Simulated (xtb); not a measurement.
The aim was a calculation of C2H6N, charge -1, singlet, geometry from GFN2-xTB, atoms displaced at random by about 0.06 Å a coordinate with xtb 6.7.1 with GFN2-xTB.

Here is a job for xtb.
```
$ xtb mol.xyz --gfn 2 --chrg -1 --uhf 0 --ohess --alpb dso --json

# file mol.xyz
9

C     -0.12588080    -0.11045711     1.11029575
N      0.11744062     0.59808406    -0.02472584
C      0.04421780    -0.04051243    -1.07553150
H      0.69964707    -1.01879824     1.18146535
H      0.18759278     0.39140707     2.01550883
H     -0.93326567    -0.89533345     1.16053746
H      0.88789889    -1.05102981    -1.30024706
H     -0.02927087     0.49168475    -2.09276673
H     -1.04863163    -0.77781065    -1.26556661
```

Output, abridged:

```
   ID    Z sym.   atoms
    1    6 C      1, 3
    2    7 N      2
    3    1 H      4-9

           -------------------------------------------------
          |                Calculation Setup                |
           -------------------------------------------------

########################################################################
[ERROR] Program stopped due to fatal error
-2- Could not setup defaults
-1- solv_model_loadInternalParam: solvent: 'dso' is not parametrized
########################################################################
```

Q: What went wrong, and how is it mended?

A: The solvent name is misspelt. The program stops before any SCF cycle: `-1- solv_model_loadInternalParam: solvent: 'dso' is not parametrized`. Mend: a solvent from the ALPB list, or none as in the mended run.
```diff
-$ xtb mol.xyz --gfn 2 --chrg -1 --uhf 0 --ohess --alpb dso --json
+$ xtb mol.xyz --gfn 2 --chrg -1 --uhf 0 --ohess --json
```
The mended run converges to -10.36865 Eh.
